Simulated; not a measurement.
Two structures of CH3F4Ge, doublet, reached by relaxing down either side of one saddle point (PBE0-D4/def2-TZVP). Energies are electronic, without zero-point energy. Basis: def2-TZVPP and def2-QZVPP; cores frozen in the correlated methods; orbitals are unrestricted. Filled d shells of the heavier atoms are correlated. The def2 sets are not built for correlating such inner shells, so the correlated values are less sure here. Extrapolation: Hartree–Fock as exp(−7.88 √X), correlation as X^−2.97. First:

```xyz
9
angstrom
F -0.9400 1.1030 -0.7668
C -0.3037 0.6007 -1.8072
F -0.5031 -0.7011 -1.8563
F -0.7594 1.1578 -2.9109
F 0.9863 0.8441 -1.6913
Ge 0.6001 -0.8068 1.9909
H 0.5687 0.7074 2.2634
H 1.1372 -1.5795 3.2087
H -0.7861 -1.3255 1.5694
```

Second:

F1  (0.046, -0.125, 0.561)
C2  (-0.197, 0.537, -2.417)
F3  (-0.758, -0.492, -3.011)
F4  (-0.942, 1.614, -2.528)
F5  (1.015, 0.749, -2.880)
Ge6  (0.184, -0.502, 2.259)
H7  (0.399, 0.836, 2.975)
H8  (1.388, -1.441, 2.389)
H9  (-1.135, -1.176, 2.652)
(Å)

Q: Which bonds change from the first to the second?

A: CF₄ ([F][C]([F])([F])[F]) + GeH₃ → CF₃ ([F][C]([F])[F]) + GeH₃F ([F][GeH3]); bonds formed: F1–Ge6; bonds broken: F1–C2.

Q: Give the saddle point's structure and its height above each. (An estimate is asked for; the value comes from the calculation.)

A: The calculation gives: 1.840 eV above the first and 1.752 eV above the second (CCSD(T) at an estimated basis limit (MP2 extrapolated from triple and quadruple zeta, plus CCSD(T) − MP2 in triple zeta)).
```tsv
atom	x (Å)	y (Å)	z (Å)
F1	-0.0148	0.0405	-0.1822
C2	-0.1503	0.4108	-1.8488
F3	-0.7082	-0.6155	-2.4318
F4	-0.8916	1.4804	-1.9513
F5	1.0564	0.6200	-2.3008
Ge6	0.1511	-0.4128	1.8581
H7	0.3669	0.9196	2.5881
H8	1.3549	-1.3534	2.0027
H9	-1.1644	-1.0896	2.2660
```

The T1 diagnostic stays at or below 0.020. ⟨S²⟩ of the unrestricted Hartree–Fock references: 0.75 to 0.84 (a pure state has 0.75). The unrestricted reference is spin-contaminated, which hurts MP2 most.

Radical steps of this kind take place in plasma deposition and etching.

Labels in which every atom is bracketed show which atoms are joined, not bond orders.

For scale, one of the runs: CCSD(T)/def2-TZVPP, 245 basis functions (an equivalent command: `dft run in.yaml --threads 3 --backend cuda`). The run took 36 s on 3 CPU threads and a share of one NVIDIA H100 (shared host), with 1.6 GiB of host memory at its peak.
